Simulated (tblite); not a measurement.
Species: C5H3NO2S.
Bonds: N1–C2 (triple), C2–C3, C3–C4 (double), C4–C5, C5–C6 (double), C6–S7, S7–O8 (double), S7–O9 (double), C3–S7. Hydrogens: H10 on C4; H11 on C5; H12 on C6.

Computed with GFN2-xTB (tblite), gas phase: Langevin dynamics at 300 K from the optimised GFN2-xTB geometry, time step 0.5 fs, friction 0.01 fs⁻¹, 2000 steps.

Start geometry:
```
atom  x, y, z in Å
N1      3.369    0.145   -0.885
C2      2.260    0.006   -0.622
C3      0.918   -0.132   -0.295
C4      0.103   -1.188   -0.389
C5     -1.265   -0.966    0.053
C6     -1.539    0.253    0.497
S7     -0.045    1.262    0.392
O8     -0.197    2.298   -0.582
O9      0.429    1.606    1.697
H10     0.405   -2.154   -0.764
H11    -1.974   -1.778    0.004
H12    -2.462    0.647    0.869
```

The statistics below take the 31 frames saved every 25 fs from 250 to 1000 fs; their kinetic temperature (all 3N coordinates) averages 292 K.

Problem. How do the bond lengths spread?

Solution. 
| bond | start (Å) | mean (Å) | standard deviation (Å) | shortest (Å) | longest (Å) |
| --- | --- | --- | --- | --- | --- |
| N1≡C2 | 1.148 | 1.151 | 0.012 | 1.122 | 1.178 |
| C2–C3 | 1.388 | 1.392 | 0.017 | 1.359 | 1.419 |
| C3=C4 | 1.337 | 1.335 | 0.019 | 1.301 | 1.383 |
| C4–C5 | 1.455 | 1.461 | 0.025 | 1.413 | 1.496 |
| C5=C6 | 1.326 | 1.326 | 0.014 | 1.306 | 1.356 |
| C6–S7 | 1.805 | 1.812 | 0.045 | 1.721 | 1.884 |
| S7=O8 | 1.431 | 1.434 | 0.021 | 1.382 | 1.477 |
| S7=O9 | 1.431 | 1.435 | 0.024 | 1.395 | 1.480 |
| C3–S7 | 1.829 | 1.837 | 0.048 | 1.742 | 1.931 |
| C4–H10 | 1.079 | 1.085 | 0.027 | 1.041 | 1.144 |
| C5–H11 | 1.079 | 1.083 | 0.020 | 1.042 | 1.130 |
| C6–H12 | 1.070 | 1.074 | 0.031 | 1.018 | 1.144 |

Problem. Give the same statistics for bond angles, one of each kind among heavy atoms.

Solution. 
```
   angle  start (°)  mean (°)  standard deviation (°)  smallest (°)  largest (°)
N1–C2–C3      178.7     171.5                     3.4         164.7        177.8
C2–C3–C4      130.6     131.5                     4.0         123.5        138.1
C2–C3–S7      121.5     119.8                     3.7         113.8        127.4
C4–C3–S7      107.9     107.9                     2.3         103.0        112.1
C3–C4–C5      115.6     115.1                     2.2         111.2        121.0
C4–C5–C6      115.8     116.0                     1.6         112.9        119.3
C5–C6–S7      108.9     108.5                     2.4         103.7        112.6
C6–S7–O8      110.9     110.6                     5.2         100.2        121.9
O8–S7–O9      118.9     119.1                     3.6         111.0        126.0
C3–S7–C6       91.8      91.4                     1.7          88.4         95.1
C3–S7–O8      110.6     110.9                     4.1         101.7        118.3
```

Problem. How far does each atom move about its mean position (frames aligned on the start, all atoms weighted alike), and what rms force does it feel?

Solution. 
```json
{"atom": "N1", "rms displacement (Å)": "0.18", "rms force (eV/Å)": "1.54"}
{"atom": "C2", "rms displacement (Å)": "0.11", "rms force (eV/Å)": "1.74"}
{"atom": "C3", "rms displacement (Å)": "0.11", "rms force (eV/Å)": "1.50"}
{"atom": "C4", "rms displacement (Å)": "0.09", "rms force (eV/Å)": "1.43"}
{"atom": "C5", "rms displacement (Å)": "0.06", "rms force (eV/Å)": "1.43"}
{"atom": "C6", "rms displacement (Å)": "0.10", "rms force (eV/Å)": "1.49"}
{"atom": "S7", "rms displacement (Å)": "0.08", "rms force (eV/Å)": "2.25"}
{"atom": "O8", "rms displacement (Å)": "0.19", "rms force (eV/Å)": "1.20"}
{"atom": "O9", "rms displacement (Å)": "0.19", "rms force (eV/Å)": "1.37"}
{"atom": "H10", "rms displacement (Å)": "0.15", "rms force (eV/Å)": "0.97"}
{"atom": "H11", "rms displacement (Å)": "0.15", "rms force (eV/Å)": "0.76"}
{"atom": "H12", "rms displacement (Å)": "0.16", "rms force (eV/Å)": "1.14"}
```

The displacements run from 0.06 to 0.19 Å.

Problem. How widely does the potential energy scatter, against a harmonic estimate?

Solution. Mean 0.35 eV above the start, standard deviation 0.091 eV, range 0.19 to 0.53 eV. For 30 classical harmonic modes at 300 K the canonical values are 30kT/2 = 0.39 eV and kT·√(30/2) = 0.100 eV.

The run is classical and short, so these are rough statistics of one trajectory.

The cost below is that of the whole dynamics run. On one thread of an Intel Xeon Platinum 8375C at 2.90 GHz, on a shared host, this took 14 s wall and 0.18 GiB of memory at its peak.
